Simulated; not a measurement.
Calculated with an electronic-structure code (gas phase, PBE0-D4/def2-TZVP geometries, no zero-point term in ΔE). CCSD(T)/CBS is the MP2 limit (def2-TZVPP, def2-QZVPP) plus CCSD(T) − MP2 in def2-TZVPP, frozen cores. This one scheme is used for every species. Functionals use def2-TZVPP. B3LYP here is the variant with VWN-RPA as its local correlation; programs differ in this. For Br outer-core shells are correlated without core-valence functions, which leaves a few kJ/mol of doubt a bond. Scalar relativity is left out up to krypton. Each species was taken in one conformer, which may not be the lowest.

Reaction (cleavage of the Si–Si bond): `C[SiH2][SiH2]Br` + `BN` → `BN[SiH2]C` + `[SiH3]Br`

```
         level  ΔE (kcal/mol)
       ωB97X-V           -9.0
        B2PLYP          -10.3
        r2SCAN           -8.0
         B3LYP           -9.4
 HF/def2-TZVPP          -14.0
MP2/def2-TZVPP          -11.2
  HF/CBS(def2)          -14.5
 MP2/CBS(def2)          -11.0
```

Task: What does CCSD(T)/CBS give? (An estimate is asked.)

Result: the program gave: -9.7 kcal/mol. The listed levels differ from it by 0.7, -0.6, 1.7, 0.3, -4.3, -1.5, -4.8, -1.3 kcal/mol.

Largest T1 diagnostic among the species: 0.012.

From PBE to PBE0 (25 % exact exchange), in def2-TZVPP and without D4, ΔE moves by −1.5 kcal/mol. The D4 term adds +0.8 kcal/mol with B3LYP and +0.5 kcal/mol with PBE0; it sums over pairs of atoms, weighted by their polarisabilities, and B3LYP, whose exchange is more repulsive, gets the larger term.

CCSD(T)/CBS has its own doubt, a few kJ/mol and more with outer-core shells, so smaller differences from it don't rank the levels.

Wall-clock times of runs on species here (5 to 12 atoms): PBE0-D4/def2-TZVPP single point (4 runs), 0.65 to 5 s each on 2 to 4 threads; wB97X-V/def2-TZVPP single point (4 runs), 1.8 to 11 s each on 2 to 4 threads; PBE0-D4/def2-TZVP relaxation (4 runs), 3.3 to 37 s each on 2 to 4 threads; MP2/def2-QZVPP single point, 29 s on 4 threads. The processor was Arm Neoverse V1 (where recorded). Some hosts were shared, and the program was a development build.
